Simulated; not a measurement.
Species: C$_{4}$H$_{6}$B, net charge 0, doublet state. It need not be the lowest isomer of its formula. 
Coordinates optimised at B3LYP-D3(BJ)/def2-TZVP:
```xyz
11

C      0.3995     2.3321     0.6504
C      0.3739     1.1071     0.3095
B     -0.0345    -0.2797    -0.0758
C      1.0932    -1.3575    -0.3080
C     -1.5515    -0.6494    -0.2512
H      1.1371    -1.9689     0.6025
H      2.0907    -0.9571    -0.4816
H      0.8225    -2.0339    -1.1224
H     -2.2390    -0.0087     0.2990
H     -1.7848    -0.5309    -1.3175
H     -1.7447    -1.6958    -0.0058
```
Charge 0, spin multiplicity 2.

Total electronic energies in hartree. Cores are frozen in the correlated levels unless marked. Open shells are spin-unrestricted. Spin-orbit coupling is left out. No relativistic terms. Basis-set limits of correlation are two-point, X^-3; Hartree-Fock from the larger set.

The T1 diagnostic of CCSD in the largest basis is 0.064, which is high, so the coupled-cluster rows are less sure than usual.

| level | program | energy (Eh) |
|---|---|---|
| HF/6-31G | unnamed code | -179.46537 |
| SVWN5/def2-TZVPD | unnamed code | … |
| revPBE-D4/def2-TZVPD | unnamed code + dftd4 | -180.76626 |
| r2SCAN/def2-TZVPD | unnamed code | -180.67739 |
| B97M-V/def2-TZVPD | unnamed code | … |
| PBE0-D3(BJ)/def2-TZVPD | unnamed code + dftd3 | -180.56125 |
| CAM-B3LYP-D4/def2-TZVPD | unnamed code + dftd4 | … |
| B2PLYP/def2-TZVPD | unnamed code | -180.61247 |
| RPA@PBE/cc-pVQZ | unnamed code | -180.83998 |
| RI-MP2/cc-pVTZ | unnamed code | -180.27555 |
| RI-MP2/CBS(cc-pVTZ,cc-pVQZ) | unnamed code | -180.3633 |
| SCS-MP2/cc-pVQZ | unnamed code | -180.33977 |
| CCSD/cc-pwCVTZ | unnamed code | -180.34195 |
| CCSD(T)/6-31G | unnamed code | -179.90089 |
| CCSD(T)/CBS(cc-pVTZ,cc-pVQZ) | unnamed code | -180.4439 |

**Question.** What belongs in the gaps?

**Answer.** 
- SVWN5/def2-TZVPD, energy (Eh): -179.02692
- B97M-V/def2-TZVPD, energy (Eh): -180.81426
- CAM-B3LYP-D4/def2-TZVPD, energy (Eh): -180.68472
